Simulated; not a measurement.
The numbers below are computed, except where a source is named.
Task: These are the eigenvalues of the occupied orbitals of an atom or ion with whole-number occupations (eV). Code: a radial shooting solver on a logarithmic mesh with Libxc functionals. Model: scalar-relativistic Kohn-Sham, SCAN, spin-polarised, spherical densities, finite nucleus; meta-GGA in the generalised Kohn-Sham scheme; Fermi nuclear charge, rms radius of each element as measured or else 0.836 A^(1/3) + 0.57 fm.

orbital  eigenvalue
1s up     -123840.1
1s down   -123767.3
2s up     -30680.16
2s down   -30559.43
2p up     -27302.20

Which element is it, and in what charge state? The configuration may be excited. Open shells, if any, are filled with parallel spins first.

Result: Z = 91, protactinium, charge +85: Pa85+ in [He] 2s2 2p2. The list shows which subshells hold electrons but not how many an open one holds; the 1s level, -4551 hartree, gives Z - s = 95.4 by -(Z - s)^2/2, which with screening and relativity narrows Z to a few neighbours, and the depths of the outer levels then fix element, charge and occupations together.

The run behind this took 0.08 s of wall time on one thread (processor not recorded).
